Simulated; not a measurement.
**Reading a saddle point**

A first-order saddle point of SiNH₉O₂, singlet, PBE0-D4/def2-TZVP, with one imaginary mode of 301i cm⁻¹:

| atom | x (Å) | y (Å) | z (Å) |
| --- | --- | --- | --- |
| Si1 | -1.1773 | -0.1083 | -0.7363 |
| H2 | -0.1884 | -1.1001 | 0.1331 |
| H3 | -1.8629 | 0.9490 | -1.5940 |
| H4 | -2.2884 | -0.3612 | 0.2419 |
| O5 | -0.9620 | -1.1213 | -2.0528 |
| H6 | 0.9311 | 0.8437 | 0.7165 |
| O7 | -0.0538 | 1.1656 | -0.1787 |
| H8 | 0.9540 | -0.7240 | 1.0259 |
| N9 | 1.5205 | 0.1066 | 1.3574 |
| H10 | -0.5095 | -1.9301 | -1.8019 |
| H11 | -0.2809 | 2.0135 | -0.5671 |
| H12 | 2.4961 | 0.0180 | 1.1004 |
| H13 | 1.4214 | 0.2487 | 2.3554 |

Program: an electronic-structure code. Basis: def2-TZVPP and def2-QZVPP. Cores are frozen in the correlated methods. Extrapolation: Hartree–Fock as exp(−7.88 √X), correlation as X^−2.97.

Question: Which contacts change along the imaginary mode, and what lies on either side? (A judgement: the text doesn't fix the answer.)

Answer: The calculation gives: The step is SiH₄O ([OH][SiH3]) + H₂O + NH₃ → SiH₄O₂ ([OH][SiH2][OH]) + NH₃ + H₂, with the molecules in contact on both sides. Shortening one way: Si1–O7, H2–H8, H6–N9; lengthening the same way: Si1–H2, H6–O7, H8–N9.
```
  pair  one side (Å)  saddle (Å)  other side (Å)
Si1–O7          2.67        1.79            1.65
 H2–H8          2.58        1.50            0.75
 H6–N9          1.86        1.14            1.01
Si1–H2          1.49        1.65            4.63
 H6–O7          0.98        1.37            4.38
 H8–N9          1.01        1.06            3.34
```

Question: Which side is lower, and how far does the saddle lie above each? (Judge from chemistry; the value comes from the calculation.)

Answer: Computed: The side with Si1–O7, H2–H8, H6–N9 short is lower by 0.933 eV; the saddle lies 1.980 eV above it and 1.047 eV above the other (CCSD(T) at an estimated basis limit (MP2 extrapolated from triple and quadruple zeta, plus CCSD(T) − MP2 in triple zeta); electronic energies).

T1 diagnostic: at most 0.012.

Labels in which every atom is bracketed show which atoms are joined, not bond orders.

For scale, one of the runs: CCSD(T)/def2-TZVPP, 261 basis functions, launched by `dft run in.yaml --threads 8 --pin off --events-out ev --progress --plain --max-ram 19148MiB`. Time: 86 s of wall clock on 8 CPU threads of an AMD EPYC 7R43; the host was shared. Peak host memory: 6.4 GiB.
